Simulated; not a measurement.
A nudged elastic band was laid between two geometries of CH2FOSi (6 atoms, charge 0, multiplicity 2).

All numbers below come from UKS CAM-B3LYP-D4/cc-pVDZ.

```
movable images  : 7
climbing image  : yes
spring          : 0.1 eV/Å²
optimiser       : quadratic models (default)
start path      : through a guess of the saddle point
force threshold : 0.05 eV/Å
iteration limit : 60
end points      : relaxed
```

Initial state:

```xyz
6
Properties=species:S:1:pos:R:3
O -0.080 1.186 -1.461
C -0.572 0.398 -0.691
Si 0.265 -0.131 0.957
F 1.872 0.203 0.905
H -1.586 -0.048 -0.884
H 0.102 -1.607 1.173
```

Final state:

```xyz
6
Properties=species:S:1:pos:R:3
O 0.116 -0.440 -1.094
C -0.672 0.229 -0.258
Si -0.112 0.577 1.491
F 1.359 -0.232 1.178
H -1.620 0.512 -0.734
H 0.930 -0.647 -0.583
```

Q: Which bonds break or form, and what moves?

A: Bonds broken: Si3–H6. Bonds formed: O1–H6.

Q: What energy profile does the band end with?

A: It converged. The highest image is number 6 of 0 to 8, 57.5 kcal/mol above the first end and 59.1 kcal/mol above the last; the last end lies 1.6 kcal/mol below the first. The profile has 2 maxima (images 3, 6) with wells between them (image 4): this band takes more than one step, which may be the mechanism or a detour left from its start path. Neighbouring images differ by up to 1.9 eV, so the band resolves the path poorly. Another band between the same ends (7 images) ends at a top of the same energy, where a vibrational analysis finds 1 clearly imaginary mode.

```tsv
image	path coordinate (Å)	energy (kcal/mol)	Si3–H6 (Å)	O1–H6 (Å)
0	0.00	0.0	1.50	3.84
1	0.52	1.8	1.50	3.50
2	1.03	11.0	1.51	2.95
3	1.53	24.3	1.64	2.48
4	2.03	19.8	1.93	2.11
5	2.52	28.5	2.28	1.81
6	3.00	57.5	2.45	1.27
7	3.65	12.7	2.74	0.97
8	4.31	-1.6	2.62	0.98
```

Q: What is the geometry of the highest image?

A: 
```xyz
6
Properties=species:S:1:pos:R:3:forces:R:3
O 0.298 0.120 -1.365 0.00 0.00 0.00
C -0.539 0.108 -0.278 0.00 0.00 0.00
Si 0.060 0.347 1.522 0.00 0.00 0.00
F 1.675 0.116 1.229 0.00 0.00 0.00
H -1.620 0.190 -0.509 0.00 0.00 0.00
H 0.127 -0.881 -0.600 0.00 0.00 0.00
```

The band took 19 iterations and roughly 8 core-minutes.

Run time: 4.2 min on 2 threads of Arm Neoverse V2, with other jobs on the host, peak memory 0.19 GiB.
